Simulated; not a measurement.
Cost against result

Saddle point of C2H7BS, closed shell (C₂H₇BS ([CH3][B]([CH3])[SH]) → CH₃BS ([CH3][B][S]) + CH₄; bonds formed: C2–H4; bonds broken: B1–C2, S3–H4), PBE0-D4/def2-TZVP structure:

```tsv
atom	x (Å)	y (Å)	z (Å)
B1	-0.5341	-0.4446	-0.1036
C2	1.2592	-0.3931	0.1021
S3	-1.1974	-2.0184	-0.3406
H4	0.4280	-1.4087	-0.1021
C5	-1.0922	1.0103	-0.0188
H6	1.9640	-1.2360	0.0869
H7	1.5354	0.2806	-0.7070
H8	1.3349	0.0802	1.0795
H9	-2.1776	0.9962	-0.1260
H10	-0.6761	1.6475	-0.8059
H11	-0.8443	1.4860	0.9355
```

Barriers are electronic and count from the start structure reached by relaxing down the imaginary mode.

Program: an electronic-structure code. Basis: as named in each row. Cores are frozen in the correlated methods. B3LYP uses VWN-RPA correlation. Extrapolation: Hartree–Fock as exp(−7.88 √X), correlation as X^−2.97.

Times are rough, for one single point on 4 threads of a shared host (Arm Neoverse V1).

The estimate by CCSD(T) at an estimated basis limit (MP2 extrapolated from triple and quadruple zeta, plus CCSD(T) − MP2 in triple zeta) is 2.365 eV.

```csv
method,basis,time (s),barrier (eV),method less estimate
HF,STO-3G,under 1,5.585,3.220
PBE-D4,STO-3G,under 1,3.694,1.329
SPW92,def2-SVP,under 1,1.895,-0.470
B3LYP-D4,6-31G,under 1,2.439,0.074
PBE-D4,def2-SVP,under 1,2.044,-0.321
PBE0-D4,def2-SVP,under 1,2.249,-0.116
SPW92,def2-TZVPP,1,1.916,-0.449
PBE-D4,def2-TZVPP,2,2.050,-0.315
BLYP-D4,def2-TZVPP,2,2.225,-0.140
B3LYP-D4,def2-TZVPP,2,2.371,0.006
BHLYP-D4,def2-TZVPP,2,2.615,0.251
PBE0-D4,def2-TZVPP,2,2.245,-0.119
CAM-B3LYP-D4,def2-TZVPP,2,2.472,0.107
CCSD(T),def2-SVP,2,2.475,0.110
wB97M-V,def2-SVP,3,2.398,0.033
r2SCAN-D4,def2-TZVPP,4,2.180,-0.184
r2SCAN0-D4,def2-TZVPP,4,2.315,-0.050
RPA on PBE,def2-TZVPP,4,2.397,0.032
B2PLYP,def2-TZVPP,4,2.363,-0.002
PBE-QIDH,def2-TZVPP,4,2.345,-0.020
wB97X-V,def2-TZVPP,6,2.464,0.099
B97M-V,def2-TZVPP,7,2.297,-0.068
wB97M-V,def2-TZVPP,7,2.396,0.031
MP2,def2-QZVPP,18,2.247,-0.118
CCSD(T),def2-TZVPP,75,2.392,0.027
```

All methods are single points on the PBE0-D4 structures.

The T1 diagnostic stays at or below 0.016.

Labels in which every atom is bracketed show which atoms are joined, not bond orders.
